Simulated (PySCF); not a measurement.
Al(H)2(Cl)(MeCN) (C2H5AlClN), SMILES CC#N.[AlH2][Cl] (of its parts, which are bonded in the computed structure), neutral, multiplicity 1. Atoms are numbered in the order given.

```xyz
10

Al     1.0597    -1.0092    -0.0944
H      1.5668    -1.4586     1.3410
H      2.0883    -0.6672    -1.2540
Cl    -0.8026    -1.8861    -0.7361
C     -0.6250     3.2083     0.8517
C     -0.0617     1.9012     0.5670
N      0.3778     0.8608     0.3386
H     -1.7124     3.1843     0.6843
H     -0.1734     3.9616     0.1888
H     -0.4260     3.4804     1.8992
```
Charge 0, spin multiplicity 1.

Coordinates come from a B3LYP-D3(BJ)/def2-SVP optimisation. The structure was generated by enumeration; whether it is a known compound was not checked.

These are PBE/def2-TZVP in PySCF values and carry that method's errors.

ESP charges are fitted to the potential on shells at 1.4 to 2.0 van der Waals radii. Atomic charges (e):

```csv
atom,IAO,meta-Löwdin,Mulliken,ESP fit,Löwdin
Al1,0.59,0.42,0.24,0.57,-0.39
H2,-0.22,-0.16,-0.13,-0.24,-0.12
H3,-0.22,-0.16,-0.13,-0.24,-0.12
Cl4,-0.42,-0.39,-0.33,-0.34,0.19
C5,-0.47,-0.36,-0.24,-0.67,-0.25
C6,0.25,0.22,-0.07,0.52,-0.08
N7,-0.15,-0.10,0.12,-0.34,0.26
H8,0.21,0.18,0.18,0.25,0.17
H9,0.21,0.18,0.18,0.25,0.17
H10,0.21,0.18,0.18,0.25,0.17
```
